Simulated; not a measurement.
Reactions of `F[SiH]([SiH3])C[SiH3]`.

Calculated with an electronic-structure code (gas phase, PBE0-D4/def2-TZVP geometries, no zero-point term in ΔE). CCSD(T)/CBS is the MP2 limit (def2-TZVPP, def2-QZVPP) plus CCSD(T) − MP2 in def2-TZVPP, frozen cores. This one scheme is used for every species. Functionals use def2-TZVPP. Open shells (•) are unrestricted, without spin–orbit coupling. Each species was taken in one conformer, which may not be the lowest.

| reaction | ωB97M-V (kJ/mol) | HF/CBS(def2) (kJ/mol) | MP2/CBS(def2) (kJ/mol) |
| --- | --- | --- | --- |
| `F[SiH]([SiH3])C[SiH3]` + CH₃SH → `CS[SiH](F)[SiH3]` + `C[SiH3]` | -57 | -59 | -62 |
| `F[SiH]([SiH3])C[SiH3]` + HCl → `F[SiH](Cl)C[SiH3]` + SiH₄ | -123 | -139 | -127 |
| `F[SiH]([SiH3])C[SiH3]` → `C[SiH2][SiH2][SiH2]F` | 9 | 9 | 9 |
| `F[SiH]([SiH3])C[SiH3]` + CH₄ → `CC[SiH](F)[SiH3]` + SiH₄ | 63 | 52 | 67 |
| `F[SiH]([SiH3])C[SiH3]` + NH₃ → `N[SiH](F)C[SiH3]` + SiH₄ | -87 | -101 | -87 |
| `F[SiH]([SiH3])C[SiH3]` → `[CH2]` (triplet) + `F[SiH]([SiH3])[SiH3]` | 499 | 342 | 513 |
| `F[SiH]([SiH3])C[SiH3]` + `[AlH3]` → `F[SiH]([SiH3])[CH2][AlH2]` + SiH₄ | -23 | 0 | -20 |
| `F[SiH]([SiH3])C[SiH3]` + `C1=NC1` → `[SiH3]C1=NC1` + `F[SiH2]C[SiH3]` | -24 | -37 | -30 |
| `F[SiH]([SiH3])C[SiH3]` → `[CH2][SiH3]`• + `F[SiH][SiH3]`• | 394 | 267 | 410 |
| `F[SiH]([SiH3])C[SiH3]` + `FCS` → `FCSC[SiH3]` + `F[SiH2][SiH3]` | 64 | 59 | 61 |

Problem. Give the CCSD(T)/CBS values in the same order. (Estimate.)

Solution. Computed: -58, -117, 5, 63, -80, 491, -20, -22, 393, 61 kJ/mol.

Largest T1 diagnostic: 0.015, for `F[SiH][SiH3]`•.

Wall times of runs on species here (2 to 14 atoms): PBE0-D4/def2-TZVPP single point (24 runs), 0.2 to 8 s each on 2 to 4 threads, plus one NVIDIA H100 GPU for 2 of the runs; PBE0-D4/def2-TZVP vibrational analysis (16 runs), 1.5 s to 4.4 min each on 2 to 4 threads. They ran on various AMD EPYC, Arm Neoverse and Intel Xeon processors (where recorded). Some hosts and some GPUs were shared with other jobs. The program was a development build.
